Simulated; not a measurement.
Reaction (substitution at a C–F bond): `CBC(F)Cl` + HBr → `CBC(Cl)Br` + H–F

Calculated with an electronic-structure code (gas phase, PBE0-D4/def2-TZVP geometries, no zero-point term in ΔE). CCSD(T)/CBS is the MP2 limit (def2-TZVPP, def2-QZVPP) plus CCSD(T) − MP2 in def2-TZVPP, frozen cores. This one scheme is used for every species. For Br outer-core shells are correlated without core-valence functions, which leaves a few kJ/mol of doubt a bond. Scalar relativity is left out up to krypton. Each species was taken in one conformer, which may not be the lowest. Close contacts that the SMILES don't draw, and that count in the energies: Cl···B 2.39 Å in `CBC(F)Cl`; Br···B 2.46 Å in `CBC(Cl)Br`.

```
    species  CCSD(T)/CBS(def2) energy (Eh)
 `CBC(F)Cl`                     -663.46723
        HBr                    -2573.91920
`CBC(Cl)Br`                    -3137.00498
        H–F                     -100.39570
```

**Question.** Work out ΔE.

**Answer.** ΔE = (-3137.00498) + (-100.39570) − (-663.46723) − (-2573.91920) = -0.01425 Eh = -8.9 kcal/mol.

Largest T1 diagnostic among the species: 0.012.

In def2-TZVPP, CCSD(T) changes the Hartree–Fock value by −7.4 kcal/mol (the triples alone add −1.0 kcal/mol) and MP2 changes it by −11.1 kcal/mol. The D4 term adds −2.5 kcal/mol with B3LYP and −1.3 kcal/mol with PBE0; it sums over pairs of atoms, weighted by their polarisabilities, and B3LYP, whose exchange is more repulsive, gets the larger term.

B3LYP here is the variant with VWN-RPA as its local correlation; programs differ in this.

Wall-clock times of runs on species here (2 to 10 atoms): PBE0-D4/def2-TZVPP single point (4 runs), 0.15 to 4.3 s each on 2 to 4 threads; CCSD(T)/def2-QZVPP single point (2 runs), 0.75 to 6.5 s each on 2 threads; PBE0-D4/def2-TZVP relaxation (4 runs), 0.76 to 50 s each on 2 to 4 threads; CCSD(T)/def2-TZVPP single point (4 runs), 0.25 s to 4.5 min each on 2 to 4 threads. They ran on various AMD EPYC and Arm Neoverse processors (where recorded). Some hosts were shared, and the program was a development build.
